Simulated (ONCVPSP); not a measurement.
How hard is this Nb (Z = 41) ONCV potential?

Nb, optimised norm-conserving Vanderbilt (ONCV), made with ONCVPSP 4.0.1 (PBE, scalar-relativistic). Core [Ar] 3d10, reference 4s2 4p6 4d4 5s1. Waves: 4s+5s: rc 2.25 bohr, ncon 4, nbas 9, qcut 4.6 1/bohr, 2 projectors; 4p: rc 1.95 bohr, ncon 4, nbas 7, qcut 6.4 1/bohr, 3 projectors, debl 1.2 Ha; 4d: rc 1.55 bohr, ncon 4, nbas 8, qcut 6.2 1/bohr, local. Local part: the d channel. Core correction: Teter function, fcfact 5, rcfact 1.6.

In the p channel the program set the typed energies aside and used -1.269, 0.250, 1.450 Ha.

Question: For each optimised wave give the share of its norm inside rc, the residual kinetic energy above qcut (Ha) and the cutoffs (Ha) for errors of 10, 1, 0.1 and 0.01 mHa per electron.

Answer:

```tsv
wave	norm inside rc	residual KE	10 mHa	1 mHa	0.1 mHa	0.01 mHa
4s	0.986	5.0e-06	4.2	5.5	6.8	7.9
5s	0.111	3.4e-05	3.2	4.6	8.6	25.2
4p	0.905	4.9e-07	8.6	11.1	13.2	14.9
p projector 2	0.102	4.8e-06	7.4	10.0	12.0	18.6
p projector 3	0.127	2.2e-05	8.2	10.7	15.9	23.0
4d	0.318	3.0e-04	12.6	16.9	29.1	88.5
```

The occupied waves need 17 Ha and 29 Ha for 1 and 0.1 mHa. Note: ghosts flagged at negative energy: p at -67.6 eV; no localised positive-energy state flagged. A true bound ghost makes a file unfit for plane-wave use. 1 of 4 tests not solved or not reliable.

The ONCVPSP run behind this took 2.9 s of wall time on one thread (processor not recorded).
